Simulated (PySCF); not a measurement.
Intended: C₂H₈FNOSi (SMILES CCO[SiH](N)F), singlet, geometry from GFN2-xTB, PBE0/6-31G run with PySCF.

Here is a job for PySCF.
```python
from pyscf import gto, scf, dft

mol = gto.M(
    atom='''
Si    0.762396   -0.273928   -0.699033
N     1.535625   -1.356291    0.384962
F     1.605772    1.054889   -1.031271
O    -0.542244    0.385170   -0.031783
C    -1.679285   -0.224166    0.512245
C    -2.412248    0.771192    1.399206
H     0.555339   -0.967513   -1.954384
H     1.545411   -1.148442    1.371058
H     2.397010   -1.799982    0.116301
H    -2.330371   -0.552800   -0.307149
H    -1.389302   -1.109468    1.089616
H    -1.766935    1.089103    2.213911
H    -2.690890    1.646725    0.819064
H    -3.307985    0.313884    1.810318
''',
    basis='6-31g',
    charge=0,
    spin=0,
    verbose=4,
)

mf = dft.RKS(mol)
mf = mf.define_xc_('0.25*HF + 0.75*PBE, PBE', xctype='GGA')
mf.kernel()
```

It wrote (shortened):

```
PySCF version 2.14.0

[INPUT] verbose = 4
[INPUT] num. atoms = 14
[INPUT] num. electrons = 58
[INPUT] charge = 0
[INPUT] spin (= nelec alpha-beta = 2S) = 0
[INPUT] symmetry False subgroup None
[INPUT] Mole.unit = angstrom
[INPUT] Symbol           X                Y                Z      unit          X                Y                Z       unit  Magmom
[...]
nuclear repulsion = 329.07812872482
number of shells = 48
number of NR pGTOs = 188
number of NR cGTOs = 74
basis = 6-31g
ecp = {}

******** <class 'pyscf.dft.rks.RKS'> ********
method = RKS
initial guess = minao
damping factor = 0
level_shift factor = 0
DIIS = <class 'pyscf.scf.diis.CDIIS'>
diis_start_cycle = 1
diis_space = 8
diis_damp = 0
SCF conv_tol = 1e-09
SCF conv_tol_grad = None
SCF max_cycles = 50
direct_scf = True
direct_scf_tol = 1e-13
XC library pyscf.dft.libxc version 7.1.2
    S. Lehtola, C. Steigemann, M. J. T. Oliveira, and M. A. L. Marques,  SoftwareX 7, 1–5 (2018)
XC functionals = LDA,VWN
    P. A. M. Dirac,  Math. Proc. Cambridge Philos. Soc. 26, 376 (1930)
    F. Bloch,  Z. Phys. 57, 545 (1929)
    S. H. Vosko, L. Wilk, and M. Nusair,  Can. J. Phys. 58, 1200 (1980)
radial grids:
    Treutler-Ahlrichs [JCP 102, 346 (1995); DOI:10.1063/1.469408] (M4) radial grids

becke partition: Becke, JCP 88, 2547 (1988); DOI:10.1063/1.454033
pruning grids: <function nwchem_prune>
grids dens level: 3
symmetrized grids: False
atomic radii adjust function: <function treutler_atomic_radii_adjust>
small_rho_cutoff = 0
Set gradient conv threshold to 3.16228e-05
Initial guess from minao.
tot grids = 168128
init E= -585.833651021931
[...]
cycle= 1 E= -585.207015351863  delta_E= 0.627  |g|= 0.437  |ddm|= 3.48
[...]
cycle= 2 E= -585.115871990726  delta_E= 0.0911  |g|= 0.823  |ddm|= 1.56
[...]
cycle= 3 E= -585.251467486757  delta_E= -0.136  |g|= 0.14  |ddm|=    1
[...]
cycle= 4 E= -585.254902600634  delta_E= -0.00344  |g|= 0.0693  |ddm|= 0.23
[...]
cycle= 5 E= -585.255837982967  delta_E= -0.000935  |g|= 0.0144  |ddm|= 0.071
[...]
cycle= 6 E= -585.255884040714  delta_E= -4.61e-05  |g|= 0.00436  |ddm|= 0.0216
[...]
cycle= 7 E= -585.255888295  delta_E= -4.25e-06  |g|= 0.000854  |ddm|= 0.00454
[...]
cycle= 8 E= -585.25588849372  delta_E= -1.99e-07  |g|= 0.00028  |ddm|= 0.0013
[...]
cycle= 9 E= -585.255888506151  delta_E= -1.24e-08  |g|= 0.000103  |ddm|= 0.000324
[...]
cycle= 10 E= -585.255888508677  delta_E= -2.53e-09  |g|= 1.72e-05  |ddm|= 0.000142
[...]
cycle= 11 E= -585.255888508694  delta_E= -1.73e-11  |g|= 1.54e-05  |ddm|= 3.07e-05
[...]
Extra cycle  E= -585.255888508596  delta_E= 9.78e-11  |g|= 2.66e-05  |ddm|= 3.88e-05
converged SCF energy = -585.255888508596
```

Task: Find the mistake and give the fix.

Result: The hybrid was given through define_xc_ with an HF term. The run ends without an error, but the exact-exchange term is dropped: -585.25589 Eh against -599.83005 Eh for the correct input. Mend: mf.xc = 'pbe0'.
```diff
 mf = dft.RKS(mol)
-mf = mf.define_xc_('0.25*HF + 0.75*PBE, PBE', xctype='GGA')
+mf.xc = 'pbe0'
 mf.kernel()
```
